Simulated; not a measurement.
Reactions of C2H9AlGe, SMILES `[AlH2][CH2][CH2][GeH3]`.

Isolated molecules relaxed with PBE0-D4/def2-TZVP; ΔE leaves out vibrations. CCSD(T)/CBS adds triple-zeta CCSD(T) − MP2 to the extrapolated MP2 energy (def2 sets, frozen cores). For Ge outer-core shells are correlated without core-valence functions, which leaves a few kJ/mol of doubt a bond. Scalar relativity is left out up to krypton. One conformer a species, not always the lowest. Close contacts that the SMILES don't draw, and that count in the energies: H···Al 1.95 Å in `BN([SiH3])[CH2][AlH2]`.

(1) Order these by ΔE at CCSD(T)/CBS, lowest first. (Best estimate.)
A. `[AlH2][CH2][CH2][GeH3]` → `C[CH2][AlH2]` + `[GeH2]`
B. `[AlH2][CH2][CH2][GeH3]` + `CCN` → `CC[NH][AlH2]` + `C[CH2][GeH3]`
C. `[AlH2][CH2][CH2][GeH3]` + `C#CS[SiH3]` → `[AlH2][S][SiH3]` + `C#CC[CH2][GeH3]`
D. `[AlH2][CH2][CH2][GeH3]` → `[CH3][AlH][CH2][GeH3]`
E. `[AlH2][CH2][CH2][GeH3]` + `C[SiH2]N` → `C[SiH2][NH][AlH2]` + `C[CH2][GeH3]`
F. `[AlH2][CH2][CH2][GeH3]` + `BN[SiH3]` → `BN([SiH3])[CH2][AlH2]` + `[CH3][GeH3]`
G. `[AlH2][CH2][CH2][GeH3]` → `[CH3][AlH][GeH2][CH3]`
H. `[AlH2][CH2][CH2][GeH3]` + `CS[SiH3]` → `CS[SiH2][GeH3]` + `C[CH2][AlH2]`

Largest T1 diagnostic: 0.013, for `BN([SiH3])[CH2][AlH2]`.

Answers

(1) C (-163.3 kJ/mol), E (-126.6 kJ/mol), B (-115.9 kJ/mol), G (-90.1 kJ/mol), D (-77.6 kJ/mol), H (-35.1 kJ/mol), F (-2.0 kJ/mol), A (+154.4 kJ/mol).

Wall-clock times of runs on species here (3 to 14 atoms): PBE0-D4/def2-TZVP relaxation (18 runs), 2.7 s to 1.8 min each on 2 to 4 threads, plus one NVIDIA H100 GPU for one of the runs; PBE0-D4/def2-TZVP vibrational analysis (12 runs), 3 s to 3.7 min each on 2 to 4 threads. They ran on various AMD EPYC, Arm Neoverse and Intel Xeon processors (where recorded). Some hosts and some GPUs were shared, and the program was a development build.
